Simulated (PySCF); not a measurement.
BGeH5O2S. Atoms are numbered in the order given.

```xyz
10

Ge     1.3560     0.6092     0.0087
S      0.0042    -1.1283    -0.3091
B     -1.6467    -0.3739     0.0874
O     -2.6628    -1.1980     0.4359
O     -1.9108     0.9536     0.0473
H      0.7773     1.8377    -0.7311
H      1.4801     0.9385     1.5041
H      2.7130     0.2322    -0.5963
H     -2.3915    -2.1151     0.5306
H     -1.2133     1.4895    -0.3413
```

The structure is a stationary point at PBE0-D3(BJ)/def2-SVP. The structure was generated by enumeration, and PubChem lists no compound with its InChIKey, so it may never have been made. Other conformers were not sampled.

These are PySCF with M06-2X/def2-TZVP values and carry that method's errors.

Atomic charges (e):

```json
[
 {"atom": "Ge1", "Mulliken": "0.09", "Löwdin": "0.23", "meta-Löwdin": "0.46"},
 {"atom": "S2", "Mulliken": "-0.32", "Löwdin": "0.42", "meta-Löwdin": "-0.30"},
 {"atom": "B3", "Mulliken": "0.31", "Löwdin": "-1.25", "meta-Löwdin": "0.40"},
 {"atom": "O4", "Mulliken": "-0.41", "Löwdin": "0.19", "meta-Löwdin": "[?]"},
 {"atom": "O5", "Mulliken": "-0.41", "Löwdin": "0.20", "meta-Löwdin": "[?]"},
 {"atom": "H6", "Mulliken": "0.01", "Löwdin": "-0.07", "meta-Löwdin": "[?]"},
 {"atom": "H7", "Mulliken": "0.03", "Löwdin": "-0.07", "meta-Löwdin": "[?]"},
 {"atom": "H8", "Mulliken": "0.04", "Löwdin": "-0.07", "meta-Löwdin": "[?]"},
 {"atom": "H9", "Mulliken": "0.34", "Löwdin": "0.21", "meta-Löwdin": "[?]"},
 {"atom": "H10", "Mulliken": "0.32", "Löwdin": "0.20", "meta-Löwdin": "[?]"}
]
```

Fill in the missing entries. (The exact figures need the calculation; the answer reports its results.)


- O4, meta-Löwdin: -0.52
- O5, meta-Löwdin: -0.52
- H6, meta-Löwdin: -0.10
- H7, meta-Löwdin: -0.08
- H8, meta-Löwdin: -0.06
- H9, meta-Löwdin: 0.36
- H10, meta-Löwdin: 0.35
